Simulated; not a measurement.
Reactions of F2H4SSi2, SMILES `F[SiH](F)S[SiH3]`.

Gas-phase electronic energies from the program, PBE0-D4/def2-TZVP geometries. CCSD(T)/CBS is the MP2 limit (def2-TZVPP, def2-QZVPP) plus CCSD(T) − MP2 in def2-TZVPP, frozen cores. This one scheme is used for every species, atoms too. Open shells (•) are unrestricted, without spin–orbit coupling. Spin–orbit coupling would lower the free atoms: a little for F, S, Si. Bonds to Br, Se are less sure, by a few kJ/mol each and by 10 to 20 or more in all where they break to atoms, as the def2 sets lack core-valence functions. Scalar relativity is left out up to krypton. Each species was taken in one conformer, which may not be the lowest.

```
                                                                                  reaction  HF/CBS(def2) (kJ/mol)
                         `F[SiH](F)S[SiH3]` + `O[SiH2]O` → `O[SiH2]O[SiH](F)F` + `[SiH3]S`                    -99
                         `F[SiH](F)S[SiH3]` + `[SiH3]SS` → `[SiH3]SS[SiH3]` + `F[SiH](F)S`                      7
                                              `F[SiH](F)S[SiH3]` → `F[SiH](F)S` + `[SiH2]`                    278
                                            `F[SiH](F)S[SiH3]` → `[SiH3][S]`• + `F[SiH]F`•                    295
                                      `F[SiH](F)S[SiH3]` + HBr → `F[SiH](F)Br` + `[SiH3]S`                    -38
                         `F[SiH](F)S[SiH3]` + `O[SiH2]F` → `F[SiH2]O[SiH](F)F` + `[SiH3]S`                    -99
`F[SiH](F)S[SiH3]` + `[CH3][Al]([OH])[SiH3]` → `[CH3][Al]([SiH3])[O][SiH3]` + `F[SiH](F)S`                    -72
                       `F[SiH](F)S[SiH3]` + `ClB[SeH]` → `[SiH3]B(Cl)[SeH]` + `F[SiH](F)S`                     84
                                                 `F[SiH](F)S[SiH3]` → `F[Si]F` + `[SiH3]S`                    206
                                             `F[SiH](F)S[SiH3]` → 2 F• + 4 H• + S• + 2 Si•                   2380
```

Give the CCSD(T)/CBS values in the same order. (Estimate.)

The calculation gave: -70, 1, 299, 418, -27, -69, -45, 72, 214, 3168 kJ/mol.

Largest T1 diagnostic: 0.015, for `F[Si]F`.

Wall-clock times of runs on species here (2 to 14 atoms): PBE0-D4/def2-TZVPP single point (19 runs), 0.25 to 9 s each; MP2/def2-QZVPP single point (14 runs), 4.9 to 36 s each; PBE0-D4/def2-TZVP relaxation (19 runs), 1.3 s to 3.7 min each; PBE0-D4/def2-TZVP vibrational analysis (15 runs), 0.9 s to 2.7 min each. They ran on 2 to 4 threads of various AMD EPYC, Arm Neoverse and Intel Xeon processors (where recorded). Some hosts were shared with other jobs. The program was a development build.
